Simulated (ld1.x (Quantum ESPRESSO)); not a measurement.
# Tb (Z = 65): ultrasoft pseudisation with LDA (PZ), scalar-relativistic reference atom.

```
Element                 : terbium
Generator               : ld1.x (Quantum ESPRESSO) 7.5
Type                    : ultrasoft
Functional              : LDA (PZ)
Relativity              : scalar-relativistic
Frozen core             : [Kr] 4d10
Valence charge          : 19
Reference configuration : 4f9 5s2 5p6 5d0 6s2 6p0
Partial waves           : 5s (bound): rcut 1.95, rcutus 2.40 bohr; 6s (bound): rcut 1.95, rcutus 2.40 bohr; 5p (bound): rcut 2.20, rcutus 2.90 bohr; 6p (bound, empty): rcut 2.20, rcutus 2.90 bohr; 5d (bound, empty): rcut 2.95, rcutus 3.70 bohr; 5d channel at 3.55 Ry: rcut 2.95, rcutus 3.70 bohr; 4f (bound): rcut 0.90, rcutus 1.05 bohr; 4f channel at 0.45 Ry: rcut 0.90, rcutus 1.05 bohr
Local potential         : all-electron potential smoothed inside 2.45 bohr (lloc = -1)
Core correction         : Bessel-smoothed model core inside 0.75 bohr
Augmentation charge     : PSQ, radius 1.00 bohr
```

All-electron outer shells of the reference configuration (LDA (PZ), scalar-relativistic, ld1.x):

| shell | level (eV) | outermost node (bohr) | outermost maximum (bohr) |
| --- | --- | --- | --- |
| 4p | -279.78 | 0.28 | 0.53 |
| 4d | -146.78 | 0.26 | 0.55 |
| 5s | -47.62 | 0.64 | 1.18 |
| 5p | -24.94 | 0.69 | 1.35 |
| 6s | -3.86 | 1.60 | 3.45 |
| 4f | -3.24 | – | 0.56 |
| 5d | -1.47 | 0.78 | 2.14 |
| 6p | -1.22 | 1.96 | 4.83 |

Problem. Is the overlap operator S = 1 + Σ q|β⟩⟨β| positive definite (Bessel basis up to 400 Ry)?

Solution. No: its lowest eigenvalue is -463.311, in the p channel, so the generalised eigenproblem breaks down once the basis is large enough.

Its largest configuration-test error is -14 meV (4f9 5s2 5p6 5d0 6s0 6p0). Test run stopped at test 3 of 9 (negative rho).

The ghost test of this file was not conclusive. Its overlap operator is not positive definite in a basis up to 400 Ry (lowest eigenvalue s -0.01, p -463.31), so the file is unfit for use: the generalised eigenproblem breaks down once the basis is large enough, and its test numbers describe a broken file.

The run behind this needed 2.8 s of wall time on one thread (processor not recorded).
